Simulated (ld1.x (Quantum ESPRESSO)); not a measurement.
# Zn: PAW pseudisation with PBE, scalar-relativistic reference atom.

Zn, PAW, made with ld1.x (Quantum ESPRESSO) 7.5 (PBE, scalar-relativistic). Core [Ne] 3s2, reference 3p6 3d10 4s2 4p0. Waves: 4s (bound): rcut 1.60, rcutus 1.85 bohr; 4s channel at 2.75 Ry: rcut 1.60, rcutus 1.85 bohr; 3p (bound): rcut 1.20, rcutus 1.60 bohr; 4p (bound, empty): rcut 1.20, rcutus 1.60 bohr; 3d (bound): rcut 1.35, rcutus 1.45 bohr; 3d channel at -0.35 Ry: rcut 1.35, rcutus 1.45 bohr; 4f channel at 0.2 Ry: rc 2.00 bohr. Local part: the f channel. Core correction: a·sin(br)/r model core, default radius (ld1.x builds one for every PAW set, though the input has nlcc=.false.). Augmentation charge: PSQ, inside the norm-conserving radii.

All-electron outer shells of the reference configuration (PBE, scalar-relativistic, ld1.x):

| shell | level (eV) | outermost node (bohr) | outermost maximum (bohr) |
| --- | --- | --- | --- |
| 2p | -1004.03 | – | 0.15 |
| 3s | -129.23 | 0.28 | 0.59 |
| 3p | -83.40 | 0.25 | 0.59 |
| 3d | -10.14 | – | 0.57 |
| 4s | -5.98 | 0.85 | 2.09 |
| 4p | -1.12 | 0.92 | 3.08 |

Problem. Is a potential produced?

Solution. No. ld1.x (Quantum ESPRESSO) 7.5 stopped with "find_q: problem finding q": no Bessel wave vectors were found for the pseudised augmentation function at its matching radius.

Run time: the run behind this lasted 0.66 s of wall time on one thread (processor not recorded).
